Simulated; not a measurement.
The numbers below are computed, except where a source is named.
Md LXXXV, 17 electrons, occupied as [Ne] 3s2 3p5 (the NIST ground configuration). Code: a radial shooting solver on a logarithmic mesh with Libxc functionals. Model: Dirac Kohn-Sham, BLYP, spin-unpolarised, spherical densities, finite nucleus; open shells fill j = l - 1/2 first; Fermi nuclear charge, rms radius 5.89 fm (estimated from 0.836 A^(1/3) + 0.57 fm).

Normalised radial functions P(r) = r R(r) (large component), r in bohr:

```
   r/bohr * 2s1/2, o 3s1/2 (the largest magnitude, 4.55, reaches the edge; | marks zero, & curves that meet)
0.0006843                             |   o  *
0.0008493                             |   o   *
 0.001054                             |    o   *
 0.001308                             |    o    *
 0.001611                             |     o     *
 0.001999                             |      o     *
 0.002481                             |      o      *
 0.003079                             |      o       *
 0.003821                             |       o      *
 0.004705                             |       o      *
 0.005839                             |      o       *
 0.007247                             |     o      *
 0.008995                             |    o    *
  0.01116                             | o   *
  0.01374                            o|*
  0.01706                       * o   |
  0.02117                *    o       |
  0.02628         *        o          |
  0.03235    *            o           |
  0.04015  *                o         |
  0.04983   *                    o    |
  0.06185        *                    | o
  0.07676              *              |          o
   0.0945                    *        |                o
   0.1173                         *   |                  o
   0.1456                            *|               o
   0.1807                             *         o
   0.2242                             *    o
   0.2761                             * o
   0.3426                             &
   0.4252                             &
```

2s1/2: eigenvalue -36093 eV, 1 radial node at r = 0.0141 bohr, <r> = 0.0483 bohr, 90 % of the charge inside 0.0770 bohr. 3s1/2: eigenvalue -14241.1 eV, 2 radial nodes at r = 0.0131, 0.0581 bohr, <r> = 0.121 bohr, 90 % of the charge inside 0.178 bohr.

The run behind this needed 0.06 s (wall time) on one thread (processor not recorded).
